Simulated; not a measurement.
The numbers below are computed, except where a source is named.
All-electron atom: neutral europium in [Kr] 4d10 4f7 5s2 5p5 6s2 7s1 (not the ground configuration).

Code: a radial shooting solver on a logarithmic mesh with Libxc functionals. Model: scalar-relativistic Kohn-Sham, TASK exchange with Perdew-Wang LDA correlation, spin-unpolarised, spherical densities, finite nucleus; meta-GGA in the generalised Kohn-Sham scheme; Fermi nuclear charge, rms radius 5.1115 fm.

Energy parts (hartree):
| part | energy |
|---|---|
| total | -10841.4549 |
| kinetic | 11612.4111 |
| electron-nucleus | -26408.0762 |
| Hartree | 4194.0350 |
| exchange-correlation | -239.8248 |

Orbitals (lengths in bohr, moments of r in powers of bohr; <r^-3> diverges for s and p1/2):
orbital,occ.,eigenvalue (hartree),<r>,<r^4>,<r^-3>,<1/r>
1s,2,-1780.497,0.02233,1.230e-06,-,70.18
2s,2,-293.6878,0.09519,0.0001970,-,16.28
2p,6,-261.6680,0.08395,0.0001466,10770,15.23
3s,2,-65.20050,0.2496,0.007676,-,5.973
3p,6,-55.19719,0.2481,0.008038,2257,5.620
3d,10,-41.78463,0.2260,0.006453,304.2,5.328
4s,2,-13.36732,0.5680,0.1937,-,2.502
4p,6,-10.05403,0.6013,0.2547,497.6,2.301
4d,10,-5.40614,0.6563,0.4123,55.82,2.021
5s,2,-2.05772,1.372,6.655,-,0.9686
5p,5,-1.22549,1.584,12.77,71.09,0.8282
4f,7,-0.38883,0.9223,3.854,7.057,1.442
6s,2,-0.27410,3.710,343.4,-,0.3367
7s,1,-0.04969,11.30,24400,-,0.09916

The highest occupied level is 7s at -1.352 eV. The electron density at the nucleus is 6.074e+05 e/bohr^3 (large components only). Summed over all electrons, <r^2> = 203.6 bohr^2, which gives a Langevin (diamagnetic) susceptibility term of -161 x 10^-6 cm^3/mol.

Run time: the run behind this took 0.55 s of wall time on one thread (processor not recorded).
